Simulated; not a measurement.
Exchange energies: the exact (Fock) value of the Kohn-Sham orbitals and density-functional approximations, as 100 (|E| - |E exact|)/|E exact|, negative where the magnitude is too small. Species: Lr3+ [Rn] 5f14; Cu [Ar] 3d10 4s1. Calculated with a radial shooting solver on a logarithmic mesh with Libxc functionals: non-relativistic Kohn-Sham, exchange-only PBE, spin-polarised, spherical densities, point nucleus. Every spin shell is full or empty, so the densities are truly spherical. Functionals are evaluated on that one density, not self-consistently.

functional           Lr3+        Cu
exact (hartree)  -519.278  -65.4897
LDA                 -3.36     -5.61
B88                 +0.08     +0.57
PW91                +0.06     +0.52
OPTX                +2.22     +1.13
AM05                -3.20     -5.06
B86b                0.00     +0.60
G96                 +0.50     +0.78
EV93                -0.54     +0.73
APBE                +0.22     +1.00
revTPSS             -0.86     -0.27
MS2                 -0.66     +0.10

Run times: of two timed runs behind this, the shorter needed 0.21 s of wall time and the longer 0.34 s, on one thread (processor not recorded).
